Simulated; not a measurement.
# An elementary step

Start structure (SnH₄O, singlet), relaxed at PBE0-D4/def2-TZVP:

Sn1  (0.061, 1.217, -0.493)
O2  (1.727, 0.172, -0.236)
H3  (-1.257, -0.060, 1.638)
H4  (-1.434, -0.524, 1.073)
H5  (-0.794, -0.089, -1.380)
H6  (1.697, -0.715, -0.602)
(Å)

The step: SnH₂O ([OH][SnH]) + H₂ → SnH₄O ([OH2][SnH2]); bonds formed: Sn1–H4, O2–H3; bonds broken: H3–H4; bonds weakened to dative contacts: Sn1–O2. Program: an electronic-structure code. Basis: def2-TZVPP and def2-QZVPP. Cores are frozen in the correlated methods. Filled d shells of the heavier atoms are correlated. Core potentials replace the inner electrons of the atoms past krypton. The def2 sets are not built for correlating such inner shells, so the correlated values are less sure here. Extrapolation: Hartree–Fock as exp(−7.88 √X), correlation as X^−2.97. Energies below are by CCSD(T) at an estimated basis limit (MP2 extrapolated from triple and quadruple zeta, plus CCSD(T) − MP2 in triple zeta).

Question: What are the electronic barrier and the energy of the step, from the start structure to the end structure? (To be estimated.)

Answer: By the calculation: Barrier 23.00 kcal/mol; step energy 1.70 kcal/mol (uphill); reverse barrier, their difference, 21.31 kcal/mol. Barrier and step energy count from the start structure, the reverse barrier from the end structure.

The saddle point: One imaginary mode of 1192i cm⁻¹.
| pair | start (Å) | saddle (Å) | end (Å) |
| --- | --- | --- | --- |
| Sn1–H4 | 2.78 | 2.05 | 1.79 |
| O2–H3 | 3.53 | 1.35 | 0.96 |
| Sn1–O2 | 1.98 | 2.18 | 2.45 |
| H3–H4 | 0.75 | 0.96 | 2.49 |

Zero-point energy (harmonic, PBE0-D4): ZPE is 19.51 kcal/mol at the start and 20.18 kcal/mol at the saddle, so the barrier goes from 23.00 to 23.67 kcal/mol.

The T1 diagnostic stays at or below 0.017.

Labels in which every atom is bracketed show which atoms are joined, not bond orders.

For scale, one of the runs: CCSD(T)/def2-TZVPP, 137 basis functions, launched by `dft run in.yaml --threads 2 --pin off --events-out ev --progress --plain --max-ram 4352MiB`. Time: 9.5 s of wall clock on 2 CPU threads of an Intel Xeon 6975P-C; the host was shared. Peak host memory: 0.9 GiB.
